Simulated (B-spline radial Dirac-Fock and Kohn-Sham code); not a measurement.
X-ray form factors of radium in several charge states

Model: Dirac-Fock densities. Program: an atomic code on a B-spline grid.

Configurations: Ra³⁸⁺ [Kr] 4d10 4f4; Ra⁴⁰⁺ [Kr] 4d10 4f2; Ra⁴²⁺ [Kr] 4d10. The first column is f₀ of Ra³⁸⁺, the others are differences from it.

```tsv
s (Å⁻¹)	Ra³⁸⁺	Δ Ra⁴⁰⁺	Δ Ra⁴²⁺
0	50.000	-2.000	-4.000
0.1	49.746	-1.977	-3.955
0.2	48.994	-1.908	-3.823
0.3	47.780	-1.799	-3.611
0.4	46.157	-1.655	-3.333
0.5	44.196	-1.486	-3.004
0.7	39.581	-1.109	-2.267
0.9	34.597	-0.739	-1.535
1.1	29.825	-0.427	-0.911
1.4	23.856	-0.116	-0.272
```

Values without a named source are computed, but for edge energies of neutral atoms, which are taken from tables.
